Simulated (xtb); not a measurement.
Cl$_{2}$Cu (SMILES [Cl][Cu][Cl]), doublet, at a GFN2-xTB geometry (such geometries of metal compounds can be far from the true shape), atoms displaced at random by about 0.06 Å a coordinate; GFN2-xTB in xtb.

Starting point, a job that works:

Here is a job for xtb.
```
$ xtb mol.xyz --gfn 2 --chrg 0 --uhf 1 --ohess --json

# file mol.xyz
3

Cu    -0.02817238     0.06646680     0.00326716
Cl    -0.01778076     0.12735379    -2.16495487
Cl     0.06504529    -0.01594932     1.91962851
```

It converges to -13.01490 Eh.

Edit:
```diff
-$ xtb mol.xyz --gfn 2 --chrg 0 --uhf 1 --ohess --json
+$ xtb mol.xyz --gfn 3 --chrg 0 --uhf 1 --ohess --json
```

Question: What does the program do after this edit?

Answer: --gfn 3 names no method. The program accepts it and gives the same energy as the correct input, -13.01490 Eh, so here the slip does no harm.

Edit:
```diff
-$ xtb mol.xyz --gfn 2 --chrg 0 --uhf 1 --ohess --json
+$ xtb mol.xyz --gfn 2 --chrg 0 --uhf 1 --ohess --iterations 3 --json
```

Question: Predict the outcome of the edited job.

Answer: --iterations 3 is too few SCF cycles. The run doesn't converge: `-1- scf: Self consistent charge iterator did not converge`.

Edit:
```diff
-$ xtb mol.xyz --gfn 2 --chrg 0 --uhf 1 --ohess --json
+$ xtb mol.xyz --gfn 2 --chrg 0 --uhf 1 --ohess --solvent --json
```

Question: What happens when this is run?

Answer: An option is misspelt. The program ignores the option; the run is otherwise unchanged.
